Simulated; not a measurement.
Input:

Input:
```yaml
crystal:
  periodic: [false, false, false]
  atoms:
    - {symbol: C, position_ang: [0.06567943, -0.05106793, 0.99398567]}
    - {symbol: Br, position_ang: [0.83648219, 1.31722774, -0.07339264]}
    - {symbol: Br, position_ang: [-0.84774152, -1.30847324, -0.09700491]}
basis:
  gaussian:
    orbitals: def2-TZVPD
hamiltonian:
  xc: {name: BHLYP}
total_charge: -1
magnetization: {spin_polarized: true, initial_magnetization: 1}
```

Q: Predict the final energy.

A: -5186.33642 Eh (BHLYP/def2-TZVPD). The basis has 151 functions.

This state (charge -1, doublet) is run at the relaxed geometry of the species with charge 0 and multiplicity 1.
